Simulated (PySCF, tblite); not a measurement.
Isomers of C2H11PSSi2, one GFN2-xTB conformer each. Single-point energies are computed at PBE0/pcSseg-1 (PySCF, gas phase, no added dispersion term), electronic only.

Question: Rank them by PBE0/pcSseg-1 energy, lowest first (kJ/mol).
A. `[CH3:1][SiH2:2][Si@@H:3]([PH2:4])[S:5][CH3:6]` with C1–Si2–Si3–P4 32°, Si2–Si3–P4–H -77° and -169°, Si2–Si3–S5–C6 55°
B. `[CH3:1][S:2][C@H:3]([SiH3:4])[SiH2:5][PH2:6]` with C1–S2–C3–Si4 -85°, S2–C3–Si5–P6 69°, C3–Si5–P6–H -158° and -65°
C. `[CH3:1][CH2:2][Si@@H:3]([PH2:4])[S:5][SiH3:6]` with C1–C2–Si3–P4 -172°, C2–Si3–P4–H -178° and -85°, C2–Si3–S5–Si6 -62°
D. `[CH3:1][CH2:2][SiH2:3][S:4][SiH2:5][PH2:6]` with C1–C2–Si3–S4 -63°, C2–Si3–S4–Si5 177°, Si3–S4–Si5–P6 -57°, S4–Si5–P6–H -164° and -71°
E. `[CH3:1][CH2:2][S:3][SiH2:4][PH:5][SiH3:6]` with C1–C2–S3–Si4 -77°, C2–S3–Si4–P5 -174°, S3–Si4–P5–Si6 -46°
F. `[CH3:1][SiH2:2][PH:3][SiH2:4][S:5][CH3:6]` with C1–Si2–P3–Si4 -163°, Si2–P3–Si4–S5 167°, P3–Si4–S5–C6 45°
G. `[CH3:1][S:2][Si@:3]([CH3:4])([SiH3:5])[PH2:6]` with C1–S2–Si3–C4 -154°, S2–Si3–P6–H -174° and 94°
H. `[CH3:1][C@@H:2]([SiH3:3])[S:4][SiH2:5][PH2:6]` with C1–C2–S4–Si5 72°, C2–S4–Si5–P6 27°, S4–Si5–P6–H 164° and 71°
I. `[CH3:1][Si@H:2]([PH2:3])[CH2:4][S:5][SiH3:6]` with C1–Si2–P3–H 167° and 74°, C1–Si2–C4–S5 -45°, Si2–C4–S5–Si6 -76°

Answer: D (0.0), C (0.9), F (34.0), G (56.0), A (63.4), E (70.6), I (78.0), H (119.6), B (177.5).

Neighbours about 10 kJ/mol apart or less (CC[SiH2]S[SiH2]P and CC[Si@@H](P)S[SiH3]; CS[Si@](C)([SiH3])P and C[SiH2][Si@@H](P)SC; C[SiH2][Si@@H](P)SC and CCS[SiH2]P[SiH3]; CCS[SiH2]P[SiH3] and C[Si@H](P)CS[SiH3]) can change places with a better method, another conformer or zero-point energy. GFN2-xTB itself gives, in the same order: 2.8, 0.0, 72.8, 130.2, 126.0, 42.9, 102.4, 76.0, 187.0. GFN2-xTB puts CC[Si@@H](P)S[SiH3] lowest instead; measured from each level's own lowest isomer, the values differ by up to 74.2 kJ/mol (CS[Si@](C)([SiH3])P: 130.2 against 56.0).

Q: Which frontier levels, dipoles and rotational constants go with these structures?

A: 
| SMILES | HOMO (eV, PBE0/pcSseg-1) | LUMO (eV) | dipole (D) | A, B, C (MHz) |
| --- | --- | --- | --- | --- |
| CC[SiH2]S[SiH2]P | -7.12 | -0.05 | 0.64 | 2624, 687.0, 626.8 |
| CC[Si@@H](P)S[SiH3] | -7.11 | -0.15 | 1.45 | 1379, 1179, 818.8 |
| C[SiH2]P[SiH2]SC | -6.74 | -0.22 | 2.09 | 4110, 585.1, 539.5 |
| CS[Si@](C)([SiH3])P | -6.60 | -0.51 | 1.44 | 1317, 1139, 941.2 |
| C[SiH2][Si@@H](P)SC | -6.68 | -0.62 | 2.33 | 1584, 1059, 677.2 |
| CCS[SiH2]P[SiH3] | -6.91 | -0.13 | 1.51 | 2811, 683.4, 617.9 |
| C[Si@H](P)CS[SiH3] | -6.72 | 0.04 | 1.76 | 2802, 644.1, 623.2 |
| C[C@@H]([SiH3])S[SiH2]P | -6.90 | -0.18 | 1.28 | 2321, 812.7, 717.9 |
| CS[C@H]([SiH3])[SiH2]P | -6.40 | 0.01 | 2.02 | 1944, 917.9, 776.9 |

Q: What happens when harmonic zero-point energies from GFN2-xTB frequencies are added?

A: 
```
                 SMILES  ZPE (kJ/mol)  electronic (kJ/mol)  with ZPE (kJ/mol)
       CC[SiH2]S[SiH2]P         309.6                  0.0                0.0
    CC[Si@@H](P)S[SiH3]         309.3                  0.9                0.6
       C[SiH2]P[SiH2]SC         308.8                 34.0               33.3
    CS[Si@](C)([SiH3])P         307.3                 56.0               53.7
    C[SiH2][Si@@H](P)SC         308.8                 63.4               62.6
       CCS[SiH2]P[SiH3]         307.5                 70.6               68.5
     C[Si@H](P)CS[SiH3]         302.8                 78.0               71.2
C[C@@H]([SiH3])S[SiH2]P         300.7                119.6              110.7
 CS[C@H]([SiH3])[SiH2]P         295.3                177.5              163.3
```

The zero-point energies span 14.3 kJ/mol. The order is unchanged.

Q: As an exercise, what shares would exp(−E/RT) give at 500 K from these electronic energies alone (no entropy, no degeneracies)?

A: RT = 4.157 kJ/mol: CC[SiH2]S[SiH2]P 55.5 %, CC[Si@@H](P)S[SiH3] 44.5 %, C[SiH2]P[SiH2]SC under 0.1 %, CS[Si@](C)([SiH3])P under 0.1 %, C[SiH2][Si@@H](P)SC under 0.1 %, CCS[SiH2]P[SiH3] under 0.1 %, C[Si@H](P)CS[SiH3] under 0.1 %, C[C@@H]([SiH3])S[SiH2]P under 0.1 %, CS[C@H]([SiH3])[SiH2]P under 0.1 %.

Wall times with 17 atoms in the input: PBE0/pcSseg-1 NMR shielding in PySCF (9 runs), 31 to 69 s each. They ran on one thread of various Arm Neoverse and Intel Xeon processors. Each time covers all that its run computed. The hosts were shared, so the times are rough.
